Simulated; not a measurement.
These are the eigenvalues of the occupied orbitals of an atom or ion with whole-number occupations (Ry). Method: Dirac Kohn-Sham, exchange-only PBE, spin-unpolarised, spherical densities, point nucleus; computed with a radial shooting solver on a logarithmic mesh with Libxc functionals.

| orbital | eigenvalue |
|---|---|
| 1s1/2 | -11597.38 |
| 2s1/2 | -2275.366 |
| 2p1/2 | -2200.158 |
| 2p3/2 | -1670.175 |
| 3s1/2 | -595.9561 |
| 3p1/2 | -562.2462 |
| 3p3/2 | -436.2406 |
| 3d3/2 | -386.4933 |
| 3d5/2 | -363.1651 |
| 4s1/2 | -162.5193 |
| 4p1/2 | -146.9007 |
| 4p3/2 | -112.0955 |
| 4d3/2 | -88.46883 |
| 4d5/2 | -82.46818 |
| 4f5/2 | -51.34012 |
| 4f7/2 | -49.63515 |
| 5s1/2 | -38.65787 |
| 5p1/2 | -32.09553 |
| 5p3/2 | -22.76537 |
| 5d3/2 | -13.42320 |
| 5d5/2 | -12.06581 |
| 6s1/2 | -5.88708 |
| 6p1/2 | -3.84901 |
| 6p3/2 | -2.31457 |
| 5f5/2 | -1.60578 |
| 5f7/2 | -1.38513 |
| 7s1/2 | -0.47489 |
| 6d3/2 | -0.29488 |
| 7p1/2 | -0.16142 |

Which element is it, and in what charge state? The configuration may be excited. Open shells, if any, fill j = l - 1/2 first.

Answer. Z = 104, rutherfordium, charge 0: Rf in [Hg] 5f14 6p5 6d2 7s2 7p1. The list shows which subshells hold electrons but not how many an open one holds; the 1s level, -5798.7 hartree, gives Z - s = 107.7 by -(Z - s)^2/2, which with screening and relativity narrows Z to a few neighbours, and the depths of the outer levels then fix element, charge and occupations together.

Cost: the calculation behind this needed 0.34 s of wall time on one thread (processor not recorded).
